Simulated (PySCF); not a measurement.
Precursor series Ti NH2-CH3. Gas-phase values, no solvent. One relaxed conformer stands for each flexible species; it need not be the lowest.

These are B3LYP-D3(BJ)/def2-TZVP // TPSS-D3(BJ)/def2-SVP in PySCF values and carry that method's errors. B3LYP has the VWN-RPA correlation part, as in Gaussian. 

```json
[
 {"species": "0 of 4 NH2 replaced by CH3", "LUMO (eV)": "-0.99", "charge on the central atom (meta-Löwdin) (e)": "1.25", "HOMO–LUMO gap (eV)": "5.56", "coordination number": "4"},
 {"species": "1 of 4 NH2 replaced by CH3", "LUMO (eV)": "-1.09", "charge on the central atom (meta-Löwdin) (e)": "1.25", "HOMO–LUMO gap (eV)": "5.61", "coordination number": "4"},
 {"species": "3 of 4 NH2 replaced by CH3 ([Ti(NH2)(CH3)3])", "LUMO (eV)": "-1.67", "charge on the central atom (meta-Löwdin) (e)": "1.28", "HOMO–LUMO gap (eV)": "5.38", "coordination number": "4"},
 {"species": "4 of 4 NH2 replaced by CH3", "LUMO (eV)": "-1.69", "charge on the central atom (meta-Löwdin) (e)": "1.30", "HOMO–LUMO gap (eV)": "5.59", "coordination number": "4"}
]
```
